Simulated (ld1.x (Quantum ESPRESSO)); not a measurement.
## Pseudopotential generation for astatine (At): PAW, PBE, scalar-relativistic.

The input file (ld1.x (Quantum ESPRESSO) 7.5):

```
&input
   title='At', zed=85., rel=1, dft='PBE', iswitch=3,
   config='[Xe] 4f14 5d10 6s2 6p3',
   nld=3, rlderiv=1.65, eminld=-17.0, emaxld=5.0, deld=0.04
 /
 &inputp
   pseudotype=3, lpaw=.true., tm=.true., lloc=-2, rcloc=1.30,
   nlcc=.false.,
   which_augfun='BESSEL', rmatch_augfun=1.25,
   file_pseudopw='At.UPF', file_wfcaegen='ae.wfc', file_wfcncgen='nc.wfc', file_beta='beta', file_chi='chi', file_wfcusgen='us.wfc'
 /
6
5S  1  0   2.00   0.00  1.10  1.25  0.0
6S  2  0   2.00   0.00  1.10  1.25  0.0
5P  2  1   6.00   0.00  1.15  1.40  0.0
6P  3  1   3.00   0.00  1.15  1.40  0.0
5D  3  2  10.00   0.00  1.10  1.50  0.0
5D  3  2   0.00  -2.65  1.10  1.50  0.0
 &test
   configts(1)='5s2 5p6 5d10 6s2 6p3'
 /
```

Command:

```bash
ld1.x < At.in > At.out
```

Resulting log (shortened: banner, matrices, multipoles, cross overlaps and the repeated all-electron block are left out):

```
Program LD1 v.7.5
     --------------------------- All-electron run ----------------------------

     At
     scalar relativistic calculation

     atomic number is 85.00
     dft =PBE   lsd =0 sic =0 latt =0  beta=0.20 tr2=1.0E-14
     Exchange-correlation= PBE
                           (   1   4   3   4   0   0   0)
     mesh =1285 r(mesh) = 100.21809 a.u. xmin = -7.00 dx = 0.01250
     1 Ry =  13.60569312 eV, c = 137.03599908

     n l     nl                  e(Ry)          e(Ha)          e(eV)
     1 0     1S 1( 2.00)     -7053.2395     -3526.6198    -95964.2126
     2 0     2S 1( 2.00)     -1279.8187      -639.9093    -17412.8204
     2 1     2P 1( 6.00)     -1088.2784      -544.1392    -14806.7825
     3 0     3S 1( 2.00)      -313.3308      -156.6654     -4263.0828
     3 1     3P 1( 6.00)      -259.0111      -129.5056     -3524.0260
     4 0     4S 1( 2.00)       -74.8810       -37.4405     -1018.8079
     4 1     4P 1( 6.00)       -57.0986       -28.5493      -776.8656
     3 2     3D 1(10.00)      -206.2555      -103.1277     -2806.2485
     5 0     5S 1( 2.00)       -15.1176        -7.5588      -205.6849
     5 1     5P 1( 6.00)        -9.9934        -4.9967      -135.9667
     4 2     4D 1(10.00)       -37.3324       -18.6662      -507.9326
     4 3     4F 1(14.00)       -15.7090        -7.8545      -213.7319
     5 2     5D 1(10.00)        -4.3109        -2.1554       -58.6527
     6 0     6S 1( 2.00)        -2.7370        -1.3685       -37.2390
     6 1     6P 1( 3.00)        -1.6958        -0.8479       -23.0725

     final scf error:  2.4E-15 reached in  26 iterations

     Etot =  -45733.715499 Ry,  -22866.857750 Ha, -622238.898457 eV

     Ekin =   52286.435651 Ry,   26143.217826 Ha,  711393.197969 eV
     Encl = -114518.016995 Ry,  -57259.008497 Ha,-1558096.996286 eV
     Eh   =   17318.946888 Ry,    8659.473444 Ha,  235636.276569 eV
     Exc  =    -821.081044 Ry,    -410.540522 Ha,  -11171.376709 eV

     normalization and overlap integrals

     s(1S/1S) =  1.000000  <r> =   0.0153  <r2> =    0.0003  r(max) =   0.0093
     s(2S/2S) =  1.000000  <r> =   0.0643  <r2> =    0.0049  r(max) =   0.0541
     s(2P/2P) =  1.000000  <r> =   0.0588  <r2> =    0.0042  r(max) =   0.0454
     s(3S/3S) =  1.000000  <r> =   0.1659  <r2> =    0.0315  r(max) =   0.1526
     s(3P/3P) =  1.000000  <r> =   0.1685  <r2> =    0.0329  r(max) =   0.1545
     s(4S/4S) =  1.000000  <r> =   0.3632  <r2> =    0.1488  r(max) =   0.3438
     s(4P/4P) =  1.000000  <r> =   0.3884  <r2> =    0.1713  r(max) =   0.3614
     s(3D/3D) =  1.000000  <r> =   0.1528  <r2> =    0.0273  r(max) =   0.1249
     s(5S/5S) =  1.000000  <r> =   0.7884  <r2> =    0.6954  r(max) =   0.7370
     s(5P/5P) =  1.000000  <r> =   0.8947  <r2> =    0.9003  r(max) =   0.8248
     s(4D/4D) =  1.000000  <r> =   0.4064  <r2> =    0.1903  r(max) =   0.3706
     s(4F/4F) =  1.000000  <r> =   0.4177  <r2> =    0.2071  r(max) =   0.3270
     s(5D/5D) =  1.000000  <r> =   1.1176  <r2> =    1.4315  r(max) =   0.9703
     s(6S/6S) =  1.000000  <r> =   1.8842  <r2> =    3.9733  r(max) =   1.6818
     s(6P/6P) =  1.000000  <r> =   2.3553  <r2> =    6.2361  r(max) =   2.0800

     ------------------------ End of All-electron run ------------------------

     --------------------- Generating PAW atomic setup --------------------

      Generating local potential from pseudized AE potential:
      Matching radius rcloc =   1.3000
      Enforcing V''(0)=0 (lloc=-2)

      Local pseudo, rcloc= 1.293 Estimated cut-off energy=    19.05 Ry

      Computing core charge for PAW:

       r > 0.63 : true rho core
       r < 0.63 : rho core = a sin(br)/r    a=  84.45  b=   4.30

      Integrated core pseudo-charge :  15.94
      Wfc-us  5S rcutus= 1.262  Estimated cut-off energy=    35.34 Ry
      Wfc-us  6S rcutus= 1.262  Estimated cut-off energy=    71.09 Ry
      Wfc-us  5P rcutus= 1.394  Estimated cut-off energy=    44.60 Ry
      Wfc-us  6P rcutus= 1.394  Estimated cut-off energy=    82.35 Ry
      Wfc-us  5D rcutus= 1.503  Estimated cut-off energy=    52.78 Ry
      Wfc-us  5D rcutus= 1.503  Estimated cut-off energy=    65.88 Ry

     Required augmentation: BESSEL   radius:    1.250000
     Suggested rho cutoff for augmentation:  62.38 Ry

     Estimated PAW energy =-1294.312191 Ryd

     ------------------- End of pseudopotential generation -------------------

     Computing logarithmic derivative in   1.65057
     Computing logarithmic derivative in   1.65057
     Computing the partial wave expansion
     R is outside the sphere for l=    0 j= 0.00
     R is outside the sphere for l=    0 j= 0.00
     R is outside the sphere for l=    1 j= 0.00
     R is outside the sphere for l=    1 j= 0.00
     R is outside the sphere for l=    2 j= 0.00
     R is outside the sphere for l=    2 j= 0.00

     ---------------------- Testing the pseudopotential ----------------------

     At
     scalar relativistic calculation

     atomic number is 85.00   valence charge is 25.00
     dft = SLA  PW   PBX  PBC   lsd =0 sic =0 latt =0  beta=0.20 tr2=1.0E-14
     mesh =1285 r(mesh) = 100.21809 xmin = -7.00 dx = 0.01250

     n l     nl             e AE (Ry)        e PS (Ry)    De AE-PS (Ry)
     1 0     5S   1( 2.00)      -15.11756      -15.11675       -0.00081
     2 1     5P   1( 6.00)       -9.99336       -9.99278       -0.00058
     3 2     5D   1(10.00)       -4.31089       -4.31049       -0.00041
     2 0     6S   1( 2.00)       -2.73701       -2.73681       -0.00020
     3 1     6P   1( 3.00)       -1.69580       -1.69570       -0.00010

     eps = 9.0E-16  iter =  8

     Etot =  -45733.715499 Ry,  -22866.857750 Ha, -622238.898457 eV
     Etotps = -1294.312214 Ry,    -647.156107 Ha,  -17610.014783 eV

     Ekin =     820.666434 Ry,     410.333217 Ha,   11165.735654 eV
     Encl =   -1687.149083 Ry,    -843.574541 Ha,  -22954.832670 eV
     Ehrt =     393.253337 Ry,     196.626669 Ha,    5350.484224 eV
     Ecxc =    -821.082902 Ry,    -410.541451 Ha,  -11171.401992 eV

     ---------------------- End of pseudopotential test ----------------------
```

Generation and configuration tests took about 4.3 s on one core of a shared server CPU.

Transferability test of the new file with ld1.x, input:

```
&input
   title='At', zed=85., rel=1, dft='PBE', iswitch=2,
   config='[Xe] 4f14 5d10 6s2 6p3'
 /
 &test
   file_pseudo='At.UPF', nconf=8,
   configts(1)='5s2 5p6 5d10 6s2 6p3',
   configts(2)='5s2 5p6 5d10 6s2 6p5',
   configts(3)='5s2 5p6 5d10 6s2 6p4',
   configts(4)='5s2 5p6 5d10 6s2 6p2',
   configts(5)='5s2 5p6 5d9 6s2 6p5',
   configts(6)='5s2 5p6 5d9 6s2 6p6',
   configts(7)='5s2 5p6 5d10 6s2 6p1',
   configts(8)='5s2 5p6 5d10 6s1 6p6'
 /
```

```bash
ld1.x < At.test.in > At.test.out
```

Pseudopotential blocks of its output, shortened (energy terms left out):

```
     ---------------------- Testing the pseudopotential ----------------------

     n l     nl             e AE (Ry)        e PS (Ry)    De AE-PS (Ry)
     1 0     5S   1( 2.00)      -15.11756      -15.11675       -0.00081
     2 1     5P   1( 6.00)       -9.99336       -9.99278       -0.00058
     3 2     5D   1(10.00)       -4.31089       -4.31049       -0.00041
     2 0     6S   1( 2.00)       -2.73701       -2.73681       -0.00020
     3 1     6P   1( 3.00)       -1.69580       -1.69570       -0.00010

     eps = 9.1E-16  iter =  8

     Etot =  -45733.715499 Ry,  -22866.857750 Ha, -622238.898457 eV
     Etotps = -1294.312214 Ry,    -647.156107 Ha,  -17610.014783 eV

     ---------------------- End of pseudopotential test ----------------------

          ---------------------- Testing the pseudopotential ----------------------

     n l     nl             e AE (Ry)        e PS (Ry)    De AE-PS (Ry)
     1 0     5S   1( 2.00)      -13.70930      -13.70887       -0.00043
     2 1     5P   1( 6.00)       -8.58671       -8.58610       -0.00061
     3 2     5D   1(10.00)       -2.91229       -2.91191       -0.00038
     2 0     6S   1( 2.00)       -1.42396       -1.42402        0.00006
     3 1     6P   1( 5.00)       -0.49001       -0.48999       -0.00001

     eps = 9.0E-15  iter = 11

     Etot =  -45735.860677 Ry,  -22867.930338 Ha, -622268.085087 eV
     Etotps = -1296.458350 Ry,    -648.229175 Ha,  -17639.214454 eV
     dEtot_ae =      -2.145178 Ry
     dEtot_ps =      -2.146136 Ry,   Delta E=       0.000958 Ry

     ---------------------- End of pseudopotential test ----------------------

          ---------------------- Testing the pseudopotential ----------------------

     n l     nl             e AE (Ry)        e PS (Ry)    De AE-PS (Ry)
     1 0     5S   1( 2.00)      -14.37107      -14.37047       -0.00060
     2 1     5P   1( 6.00)       -9.24800       -9.24738       -0.00062
     3 2     5D   1(10.00)       -3.57084       -3.57044       -0.00040
     2 0     6S   1( 2.00)       -2.04817       -2.04814       -0.00003
     3 1     6P   1( 4.00)       -1.06332       -1.06327       -0.00005

     eps = 1.9E-15  iter =  9

     Etot =  -45735.090097 Ry,  -22867.545049 Ha, -622257.600817 eV
     Etotps = -1295.687423 Ry,    -647.843712 Ha,  -17628.725465 eV
     dEtot_ae =      -1.374598 Ry
     dEtot_ps =      -1.375210 Ry,   Delta E=       0.000612 Ry

     ---------------------- End of pseudopotential test ----------------------

          ---------------------- Testing the pseudopotential ----------------------

     n l     nl             e AE (Ry)        e PS (Ry)    De AE-PS (Ry)
     1 0     5S   1( 2.00)      -15.93332      -15.93233       -0.00100
     2 1     5P   1( 6.00)      -10.80721      -10.80676       -0.00045
     3 2     5D   1(10.00)       -5.11648       -5.11612       -0.00036
     2 0     6S   1( 2.00)       -3.47531       -3.47487       -0.00044
     3 1     6P   1( 2.00)       -2.37418       -2.37401       -0.00016

     eps = 4.0E-15  iter = 10

     Etot =  -45731.684975 Ry,  -22865.842487 Ha, -622211.271761 eV
     Etotps = -1292.280797 Ry,    -646.140398 Ha,  -17582.375949 eV
     dEtot_ae =       2.030525 Ry
     dEtot_ps =       2.031417 Ry,   Delta E=      -0.000892 Ry

     ---------------------- End of pseudopotential test ----------------------

          ---------------------- Testing the pseudopotential ----------------------

     n l     nl             e AE (Ry)        e PS (Ry)    De AE-PS (Ry)
     1 0     5S   1( 2.00)      -14.82808      -14.82923        0.00115
     2 1     5P   1( 6.00)       -9.67416       -9.67404       -0.00011
     3 2     5D   1( 9.00)       -3.92796       -3.92742       -0.00053
     2 0     6S   1( 2.00)       -2.20735       -2.20734       -0.00000
     3 1     6P   1( 5.00)       -1.15828       -1.15824       -0.00004

     eps = 8.9E-15  iter = 14

     Etot =  -45732.452603 Ry,  -22866.226301 Ha, -622221.715875 eV
     Etotps = -1293.049073 Ry,    -646.524536 Ha,  -17592.828877 eV
     dEtot_ae =       1.262896 Ry
     dEtot_ps =       1.263141 Ry,   Delta E=      -0.000244 Ry

     ---------------------- End of pseudopotential test ----------------------

          ---------------------- Testing the pseudopotential ----------------------

     n l     nl             e AE (Ry)        e PS (Ry)    De AE-PS (Ry)
     1 0     5S   1( 2.00)      -14.14555      -14.14691        0.00136
     2 1     5P   1( 6.00)       -8.99232       -8.99219       -0.00013
     3 2     5D   1( 9.00)       -3.24909       -3.24855       -0.00054
     2 0     6S   1( 2.00)       -1.56272       -1.56282        0.00010
     3 1     6P   1( 6.00)       -0.56167       -0.56163       -0.00003

     eps = 5.9E-15  iter = 14

     Etot =  -45733.306844 Ry,  -22866.653422 Ha, -622233.338415 eV
     Etotps = -1293.903687 Ry,    -646.951843 Ha,  -17604.456492 eV
     dEtot_ae =       0.408656 Ry
     dEtot_ps =       0.408527 Ry,   Delta E=       0.000129 Ry

     ---------------------- End of pseudopotential test ----------------------

          ---------------------- Testing the pseudopotential ----------------------

     n l     nl             e AE (Ry)        e PS (Ry)    De AE-PS (Ry)
     1 0     5S   1( 2.00)      -16.80891      -16.80794       -0.00097
     2 1     5P   1( 6.00)      -11.67994      -11.67983       -0.00011
     3 2     5D   1(10.00)       -5.97766       -5.97745       -0.00020
     2 0     6S   1( 2.00)       -4.25365       -4.25297       -0.00069
     3 1     6P   1( 1.00)       -3.09022       -3.09004       -0.00018

     eps = 5.8E-15  iter = 10

     Etot =  -45728.957083 Ry,  -22864.478541 Ha, -622174.156905 eV
     Etotps = -1289.551687 Ry,    -644.775843 Ha,  -17545.244513 eV
     dEtot_ae =       4.758416 Ry
     dEtot_ps =       4.760527 Ry,   Delta E=      -0.002111 Ry

     ---------------------- End of pseudopotential test ----------------------

          ---------------------- Testing the pseudopotential ----------------------

     n l     nl             e AE (Ry)        e PS (Ry)    De AE-PS (Ry)
     1 0     5S   1( 2.00)      -13.83344      -13.82978       -0.00366
     2 1     5P   1( 6.00)       -8.70911       -8.70790       -0.00121
     3 2     5D   1(10.00)       -3.02569       -3.02526       -0.00043
     2 0     6S   1( 1.00)       -1.49306       -1.49225       -0.00081
     3 1     6P   1( 6.00)       -0.53576       -0.53567       -0.00009

     eps = 7.7E-15  iter = 11

     Etot =  -45734.915100 Ry,  -22867.457550 Ha, -622255.219860 eV
     Etotps = -1295.512961 Ry,    -647.756481 Ha,  -17626.351791 eV
     dEtot_ae =      -1.199601 Ry
     dEtot_ps =      -1.200748 Ry,   Delta E=       0.001147 Ry

     ---------------------- End of pseudopotential test ----------------------
```
